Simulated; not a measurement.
```yaml
crystal:
  periodic: [false, false, false]
  atoms:
    - {symbol: Au, position_ang: [0.222519, 0.122355, -0.047825]}
    - {symbol: C, position_ang: [0.140296, 0.149413, 1.862263]}
    - {symbol: O, position_ang: [0.072992, 0.155517, 3.005664]}
    - {symbol: S, position_ang: [0.366878, 0.116440, -2.313539]}
    - {symbol: H, position_ang: [-0.802685, -0.543715, -2.506563]}
basis:
  gaussian: {orbitals: def2-mTZVP}
hamiltonian: {xc: {name: HSE06}}
scf: {omitted_lower_state_checks: [starts]}
```

```sh
$ dft run in.yaml --threads 4 --pin off --events-out ev --progress --plain --max-ram 3916MiB
```

It prints (some lines left out):

```
Functional definition: HSE06
1003 factors; their error is unknown
86 factors; integrals over basis functions are off by at most 1.4e-6 eV
mean field evaluation 1: about -17621.5205 eV, gradient 3.5e1 eV
mean field evaluation 2: about -17613.9671 eV, gradient 7.4e1 eV
mean field evaluation 4: about -17623.7678 eV, gradient 3.4e0 eV
mean field evaluation 8: about -17623.7995 eV, gradient 1.6e-1 eV
mean field evaluation 16: about -17623.9218 eV, gradient 8.5e-5 eV
mean field -17623.92183339 eV, -647.6671814538 hartree, gradient 8.5e-5 eV, S^2 0.000000; 0 other end points of the search recorded, 0 dependent functions left out
reference -17623.92187128 eV, -647.6671828463 hartree; 25, 25 occupied and 79, 79 virtual orbitals, 1003 factors
Total energy: -17623.92187128 eV, -647.6671828463 hartree
Checks for a lower state left out: starts
```

Hardware: 4 threads of Arm Neoverse V2 on a shared host. Wall time 1.1 s.

In the def2 sets Au takes a core potential; there is no spin–orbit coupling. HSE06 is defined as in plane-wave codes, on full-range PBE exchange.
